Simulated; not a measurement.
The numbers below are computed, except where a source is named.
All-electron atom: the mendelevium ion Md14+ in [Hg] 5f6 6p1. Level of theory: non-relativistic Kohn-Sham, LDA (Slater exchange, Perdew-Wang correlation), spin-unpolarised, spherical densities, point nucleus; relativity is left out, which matters for an element this heavy (a radial shooting solver on a logarithmic mesh with Libxc functionals).

Normalised radial functions P(r) = r R(r), r in bohr:

r              5s       5p
0.00165    0.1291   0.0069
0.002218   0.1633   0.0121
0.002982   0.2019   0.0211
0.004042   0.2426   0.0367
0.005434   0.2762   0.0617
0.007364   0.2917   0.1024
0.009901   0.2700   0.1618
0.01331    0.1904   0.2432
0.01804    0.0326   0.3429
0.02426   -0.1831   0.4293
0.03287   -0.3976   0.4485
0.0442    -0.4633   0.3206
0.05942   -0.2456   0.0011
0.08053    0.2510  -0.4278
0.1083     0.6421  -0.6318
0.1467     0.4074  -0.2675
0.1973    -0.4309   0.5109
0.2652    -0.9295   0.8912
0.3595    -0.1914   0.1734
0.4833     1.0981  -1.0332
0.655      1.5244  -1.4978
0.8806     0.9268  -0.9832
1.184      0.2873  -0.3420
1.605      0.0392  -0.0550
2.157      0.0021  -0.0037
2.924      0.0000  -0.0001
3.931      0.0000  0.0000
5.285      0.0000  0.0000

5s: eigenvalue -581.44 eV, 4 radial nodes at r = 0.0190, 0.0699, 0.171, 0.376 bohr, <r> = 0.642 bohr, 90 % of the charge inside 0.900 bohr. 5p: eigenvalue -518.54 eV, 3 radial nodes at r = 0.0595, 0.163, 0.375 bohr, <r> = 0.660 bohr, 90 % of the charge inside 0.932 bohr.

Run time: the run behind this took 0.14 s (wall time) on one thread (processor not recorded).
